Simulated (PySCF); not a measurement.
Stepwise substitution at one centre (In SiH3-N(CH3)2). All species are isolated molecules in the gas phase. One relaxed conformer stands for each flexible species; it need not be the lowest. Strings in code marks are SMILES.

The S1–T1 gap (TDA) from two functionals at the same geometries (B3LYP-D3(BJ)/def2-SVP), both in PySCF: PBE-D3(BJ)/def2-TZVP and B3LYP-D3(BJ)/def2-TZVP. B3LYP has the VWN-RPA correlation part, as in Gaussian. Excitations are Tamm–Dancoff values on a coarser integration grid. The basis has no diffuse functions, so Rydberg states are missing or too high.

| species | B3LYP-D3(BJ)/def2-TZVP (eV) |
|---|---|
| 0 of 3 SiH3 replaced by N(CH3)2 (`[SiH3][In]([SiH3])[SiH3]`) | 0.45 |
| 1 of 3 SiH3 replaced by N(CH3)2 (`[SiH3][In]([N](C)C)[SiH3]` (C–N–In–Si torsion 1°)) | 1.17 |
| 3 of 3 SiH3 replaced by N(CH3)2 (`C[N](C)[In]([N](C)C)[N](C)C`) | 0.48 |

### Question
What does PBE-D3(BJ)/def2-TZVP give for each?

### Answer

- 0 of 3 SiH3 replaced by N(CH3)2 (`[SiH3][In]([SiH3])[SiH3]`): 0.43
- 1 of 3 SiH3 replaced by N(CH3)2 (`[SiH3][In]([N](C)C)[SiH3]` (C–N–In–Si torsion 1°)): 1.21
- 3 of 3 SiH3 replaced by N(CH3)2 (`C[N](C)[In]([N](C)C)[N](C)C`): 0.43
Over these rows, drawn at random from the members with no instability flagged (it was tested for open shells, ions and some series alone), PBE minus B3LYP-D3(BJ): mean -0.01 eV, from -0.06 eV to +0.04 eV.
